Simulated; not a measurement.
PBE against PBE0 for [Zr(OH)3]+ (SMILES [OH][Zr+]([OH])[OH]), multiplicity 1. Each level is taken at its own relaxed geometries (where no basis is named, def2-TZVP with def2 ECPs; DFT functionals carry a dispersion term only where D3 is named).

The structure compared is the lowest at PBE0 among those that both levels reach and that pass the checks made (modes over 15 cm⁻¹, clear bonding, no singlet with degenerate open orbitals and, where defined, T1 under 0.022 for singlets or 0.03 for open shells and <S²> within 0.1 of the pure value). Its geometry at PBE0:

```xyz
7

Zr     0.1732     0.5258     0.3429
O      1.7278    -0.1143    -0.4706
H      2.4064    -0.5828    -0.9622
O     -0.5391    -0.6941     1.5645
H     -0.9308    -1.4353     2.0324
O     -1.0931     1.0982    -0.9047
H     -1.7443     1.2023    -1.6024
```
Charge +1, spin multiplicity 1.

```json
[
 {"quantity": "mean O–H bond (Å)", "PBE": "0.971", "PBE0": "0.960", "PBE − PBE0": "+0.011"},
 {"quantity": "mean O–Zr bond (Å)", "PBE": "1.882", "PBE0": "1.868", "PBE − PBE0": "+0.014"},
 {"quantity": "highest mode (cm⁻¹)", "PBE": "3764", "PBE0": "3911", "PBE − PBE0": "-147"},
 {"quantity": "harmonic zero-point energy (kcal/mol)", "PBE": "23.39", "PBE0": "24.41", "PBE − PBE0": "-1.01"}
]
```

The ab initio and DFT runs are restricted. Only some starts were tried; other isomers or loose complexes may lie lower. Modes are matched by rank, not by symmetry. 

PBE0 is itself an approximate functional, so these are differences between two approximations. Differences are taken before rounding.
Like structures have the same bonds, angles within 12° and torsions within 30°; open shells and d-metal species must also agree within 0.045 Å and 12 % in the top mode, and such a diatomic may not be both longer by over 0.015 Å and stiffer by over 3 % at one level, to screen out the grossest mismatches of electronic state.
Bonds are judged by distance (1.2 times the sum of covalent radii, 1.32 for bridging hydrogen, 1.5 where pieces are held stiffly; atoms across a flat four-ring of two O, N, S or halogen bridges, and doubly bridged s-block atoms, are not joined).
